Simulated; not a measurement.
trans-Sn(SMe2)2F4 (C₄H₁₂F₄S₂Sn). The state is a singlet with charge 0. Geometry PBE-D4/def2-SVP, basis def2-TZVP.

```
run  HOMO (eV)  LUMO (eV)
  A     -11.15       2.28
  B      -8.13      -1.64
  C      -6.98      -2.89
  D      -6.85      -2.52
  E      -7.14      -2.30
```

In the def2 sets Sn takes a core potential; there is no spin–orbit coupling.

**Question.** The runs used HF, LDA (SPW92), PBE, PBE0, r2SCAN. Estimate which is which.

**Answer.** A HF (100 % exact exchange); B PBE0 (25 % exact exchange); C LDA (SPW92) (0 % exact exchange); D PBE (0 % exact exchange); E r2SCAN (0 % exact exchange). Exact exchange lowers occupied and raises empty levels; among semilocal functionals meta-GGAs tend to open the gap a little, and such runs are hard to tell apart. The gap grows from 4.10 eV (LDA (SPW92)) to 13.43 eV (HF).

Run times: 5 timed runs behind this (inputs of 23 atoms) took 4.8 to 29 s of wall time each (median 16 s), on 4 threads of Arm Neoverse V2. For example: PBE-D4/def2-TZVP single point, 7.5 s. The hosts were shared, and the program was a development build.
